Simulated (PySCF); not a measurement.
Cl4Ge, charge -1, doublet, geometry from GFN2-xTB (a state made from the parent by changing its charge; the spin is typed, not shown lowest). Base run: PySCF with DF-CAMB3LYP/aug-cc-pVDZ.

The PySCF input:
```python
from pyscf import gto, scf, dft
import numpy

mol = gto.M(
    atom='''
Cl   -0.73927498   -1.61454827   -1.82718074
Ge   -0.19848263   -0.16397815    0.08629560
Cl    2.05412351   -0.43159502    0.15916763
Cl   -0.31402701    1.86919085   -0.91572080
Cl   -0.62720716    0.48561719    2.42129515
''',
    basis='aug-cc-pvdz',
    charge=-1,
    spin=1,
    verbose=4,
)
print('smallest overlap eigenvalue', numpy.linalg.eigvalsh(mol.intor('int1e_ovlp'))[0])

mf = dft.UKS(mol)
mf.xc = 'camb3lyp'
mf = mf.density_fit(auxbasis='def2-universal-jkfit')
mf.kernel()
```

Each row names what was changed in the base input. In the `scf.addons.remove_linear_dep_` rows, `lindep` (which decides whether the removal is switched on at all) was set to the same value as `threshold`.

```
change                               ΔE vs base (µEh)  basis functions  orbitals kept  SCF cycles        outcome
-----------------------------------  ----------------  ---------------  -------------  ----------  -------------
base                                              0.0              144            144          12      converged
remove_linear_dep_ threshold = 1e-6               0.0              144            144          12      converged
cart = on                                       -7388              155            155          12      converged
remove_linear_dep_ threshold = 1e-2                 -              144              -          50  not converged
remove_linear_dep_ threshold = 1e-8               0.0              144            144          12      converged
remove_linear_dep_ threshold = 1e-3               0.0              144            144          12      converged
remove_linear_dep_ threshold = 1e-5               0.0              144            144          12      converged
remove_linear_dep_ threshold = 1e-4               0.0              144            144          12      converged
```

Open shells are given as the SCF converged; they aren't shown to be the lowest states, and a large step between rows can be another state.
